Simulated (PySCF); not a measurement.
Cartesian coordinates in Å; atom numbers follow the order of the lines, from 1:
```xyz
31

In    1.190   -0.001    1.001
C     0.669    0.144    3.104
H    -0.420    0.261    3.206
H     1.159    1.007    3.579
H     0.975   -0.761    3.650
C     3.165   -0.154    0.112
H     3.069   -0.315   -0.972
H     3.737   -0.989    0.541
H     3.741    0.770    0.276
N     0.066    1.539   -0.097
C     0.491    2.902    0.120
C    -0.941    1.282   -0.915
C    -1.620    2.440   -1.602
C    -1.452    0.002   -1.214
C    -1.072   -1.279   -0.763
C    -1.869   -2.435   -1.314
N    -0.093   -1.538    0.088
C     0.193   -2.901    0.467
H     0.870    3.383   -0.800
H     1.311    2.923    0.854
H    -0.313    3.545    0.521
H    -2.041    3.142   -0.865
H    -0.901    3.012   -2.210
H    -2.431    2.098   -2.255
H    -2.286    0.004   -1.915
H    -2.646   -2.093   -2.007
H    -2.354   -3.001   -0.502
H    -1.216   -3.145   -1.847
H     0.490   -3.532   -0.391
H    -0.663   -3.399    0.959
H     1.028   -2.921    1.183
```

Geometry: PBE0-D3(BJ)/def2-SVP; GIAO shifts from PySCF, gas phase, scalar relativity only through the core potential, averaged over equivalent atoms.

At PBE0/pcSseg-1 (def2-TZVP on In) (332 basis functions):
```json
{"atoms": "C12/C15", "δ (ppm)": "173.2"}
{"atoms": "C14", "δ (ppm)": "97.5"}
{"atoms": "C11/C18", "δ (ppm)": "38.2"}
{"atoms": "C13/C16", "δ (ppm)": "23.9"}
{"atoms": "C2/C6", "δ (ppm)": "-14.1"}
{"atoms": "H25", "δ (ppm)": "4.53"}
{"atoms": "H19/H20/H21/H29/H30/H31", "δ (ppm)": "2.79"}
{"atoms": "H22/H23/H24/H26/H27/H28", "δ (ppm)": "1.83"}
{"atoms": "H3/H4/H5/H7/H8/H9", "δ (ppm)": "-0.39"}
{"atoms": "N10/N17", "δ (ppm)": "184.5"}
```

Referencing at the same level of theory: ¹³C (σ = 184.41 ppm), ¹H (σ = 31.27 ppm) vs TMS; ¹⁵N (σ = 265.67 ppm) vs NH3.

**Question.** Estimate the result of repeating the calculation with KT2/pcSseg-1 (def2-TZVP on In).

**Answer.** 
```json
{"atoms": "C12/C15", "δ at KT2/pcSseg-1 (def2-TZVP on In)": "158.7", "change": "-14.5"}
{"atoms": "C14", "δ at KT2/pcSseg-1 (def2-TZVP on In)": "93.7", "change": "-3.8"}
{"atoms": "C11/C18", "δ at KT2/pcSseg-1 (def2-TZVP on In)": "39.1", "change": "+0.9"}
{"atoms": "C13/C16", "δ at KT2/pcSseg-1 (def2-TZVP on In)": "22.6", "change": "-1.3"}
{"atoms": "C2/C6", "δ at KT2/pcSseg-1 (def2-TZVP on In)": "-11.8", "change": "+2.3"}
{"atoms": "H25", "δ at KT2/pcSseg-1 (def2-TZVP on In)": "4.44", "change": "-0.09"}
{"atoms": "H19/H20/H21/H29/H30/H31", "δ at KT2/pcSseg-1 (def2-TZVP on In)": "2.91", "change": "+0.12"}
{"atoms": "H22/H23/H24/H26/H27/H28", "δ at KT2/pcSseg-1 (def2-TZVP on In)": "1.82", "change": "-0.01"}
{"atoms": "H3/H4/H5/H7/H8/H9", "δ at KT2/pcSseg-1 (def2-TZVP on In)": "-0.29", "change": "+0.10"}
{"atoms": "N10/N17", "δ at KT2/pcSseg-1 (def2-TZVP on In)": "182.3", "change": "-2.2"}
```

Scale: TMS for ¹³C (σref 183.22) and ¹H (σref 31.18); NH3 for ¹⁵N (σref 264.30) (reference shieldings calculated alike).

The largest change is at C12/C15 (carbon bonded to 2 C, N). Cost: 332 basis functions. The order of the carbon signals is the same at both levels.

In is described by an effective core potential, so it has no shielding of its own here; spin–orbit effects on the atoms bonded to it, which can be large, are absent, and the values of these neighbours are rough. Experimental scales use liquid or dissolved standards, which lie at an offset from isolated NH3 (liquid NH3: subtract about 20 ppm). Unscaled 15N shifts of sp2 nitrogen often come out too high even then, by a few to some tens of ppm.

Wall-clock times with 31 atoms in the input: PBE0/pcSseg-1 In:def2-TZVP NMR shielding, 2.2 min; KT2/pcSseg-1 In:def2-TZVP NMR shielding, 2.5 min. They ran on 2 threads of Intel Xeon Platinum 8259CL. This isn't a like-for-like benchmark. The hosts were shared with other jobs, which can slow a run.
